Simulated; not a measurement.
Correlation energies from several functionals, in hartree. Species: Th12+ [Xe] 4f14 5d10; Bh [Rn] 5f14 6d5 7s2. Method: non-relativistic Kohn-Sham, exchange-only LDA, spin-polarised, spherical densities, point nucleus; computed with a radial shooting solver on a logarithmic mesh with Libxc functionals. Every spin shell is full or empty, so the densities are truly spherical. Functionals are evaluated on that one density, not self-consistently.

\begin{tabular}{lrr}
functional & Th12+ & Bh \\ \hline
PW92 & -8.7745 & -11.537 \\
VWN5 & -8.8092 & -11.582 \\
PZ & -8.7868 & -11.548 \\
PBE & -5.1196 & -6.9731 \\
PBEsol & -5.7185 & -7.7572 \\
LYP & -4.4254 & -5.9035 \\
P86 & -5.7655 & -7.8038 \\
AM05 & -8.2954 & -10.941 \\
OP (B88) & -4.3904 & -5.8148 \\
TPSS & -5.1180 & -6.9661 \\
revTPSS & -5.1503 & -7.0163 \\
SCAN & -5.0954 & -7.0485 \\
B95 & -6.4951 & -8.7225 \\
Tao-Mo & -5.0144 & -6.8486 \\
\end{tabular}

Of two timed runs behind this, the shorter took 0.37 s of wall time and the longer 0.5 s, on one thread (processor not recorded).
